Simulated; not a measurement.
`O[SiH2][SiH](O)O` + `[SiH3]OCCS` → `O[SiH2][SiH](O)S` + `OCCO[SiH3]`  (redistribution)

Isolated molecules relaxed with PBE0-D4/def2-TZVP; ΔE leaves out vibrations. CBS: MP2 limit from def2 TZ/QZ plus the TZ coupled-cluster correction, frozen cores. DFT in def2-TZVPP. B3LYP here is the variant with VWN-RPA as its local correlation; programs differ in this. One conformer a species, not always the lowest.

```
             level  ΔE (kJ/mol)  difference from CCSD(T)/CBS
            PBE-D4         52.3                        -14.3
         r2SCAN-D4         59.3                         -7.3
           PBE0-D4         54.7                        -11.9
          B3LYP-D4         60.9                         -5.7
           ωB97M-V         63.0                         -3.6
            B2PLYP         66.1                         -0.5
               PBE         53.7                        -12.9
              PBE0         56.1                        -10.5
             B3LYP         63.1                         -3.5
     HF/def2-TZVPP         66.9                          0.3
CCSD(T)/def2-TZVPP         64.7                         -1.9
     HF/def2-QZVPP         68.4                          1.8
    MP2/def2-QZVPP         70.7                          4.1
SCS-MP2/def2-QZVPP         70.7                          4.1
     MP2/CBS(def2)         71.0                          4.4
    CCSD/CBS(def2)         67.5                          0.9
       CCSD(T)/CBS         66.6                            0
```

Largest T1 diagnostic among the species: 0.012.

CCSD(T)/CBS has its own doubt, a few kJ/mol and more with outer-core shells, so smaller differences from it don't rank the levels.

Wall times of runs on species here (11 to 13 atoms): PBE-D4/def2-TZVPP single point (4 runs), 2.6 to 3.7 s each; B3LYP-D4/def2-TZVPP single point (4 runs), 5.5 to 8 s each; MP2/def2-QZVPP single point (4 runs), 23 to 41 s each; CCSD(T)/def2-TZVPP single point (4 runs), 3.1 to 5.9 min each. They ran on 4 threads of Arm Neoverse V1 or Arm Neoverse V2 (where recorded). Some hosts were shared, so the times are rough. The program was a development build.
